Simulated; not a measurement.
Excited configurations of Rn XII: one electron is placed in a higher orbital outside [Xe] 4f14 5d6. The ground configuration is [Xe] 4f14 5d7. Method: scalar-relativistic Kohn-Sham, PBE, spin-polarised, spherical densities, point nucleus; open shells are filled with parallel spins first (spin-orbit coupling, left out, can overturn this in heavy ions); computed with a radial shooting solver on a logarithmic mesh with Libxc functionals. Excitation = E - E(ground); binding = E(ion) - E, where the ion is the core of charge +12; n* = 12/sqrt(2 binding) in atomic units. These energies are relativistic, and a one-electron ion of charge +12 with no core already has n* below n in this formula (scalar-relativistic equation, point nucleus: 6s 5.997, 6p 5.998, 6d 5.999, 6f 5.999, 7s 6.997, 7p 6.998, 7d 6.999, 7f 6.999). The quantum defect is therefore taken as that value minus n*, so that it holds no relativistic shift of the bare ion.

| outer orbital | excitation (eV) | binding (eV) | quantum defect | <r> (bohr) |
|---|---|---|---|---|
| 6s | 45.583 | 173.84 | 2.640 | 1.473 |
| 6p | 71.544 | 147.88 | 2.358 | 1.649 |
| 6d | 102.67 | 116.75 | 1.903 | 1.933 |
| 6f | 133.88 | 85.551 | 1.214 | 2.429 |
| 7s | 117.57 | 101.85 | 2.611 | 2.467 |
| 7p | 129.32 | 90.103 | 2.335 | 2.713 |
| 7d | 144.36 | 75.064 | 1.890 | 3.106 |
| 7f | 160.65 | 58.780 | 1.226 | 3.748 |

The Delta-SCF ionisation energy is 219.43 eV (NIST Atomic Spectra Database: 218 eV, theoretical). Self-interaction in the functional shifts the binding energies and quantum defects, so they are the method's values and not measured ones. Open shells are spherical and high-spin; term and fine-structure splittings are not resolved. Spin-orbit splitting is averaged out at the scalar-relativistic level.

Cost: 10 timed runs behind this needed 0.31 to 0.35 s of wall time each (median 0.33 s), on one thread (processor not recorded).
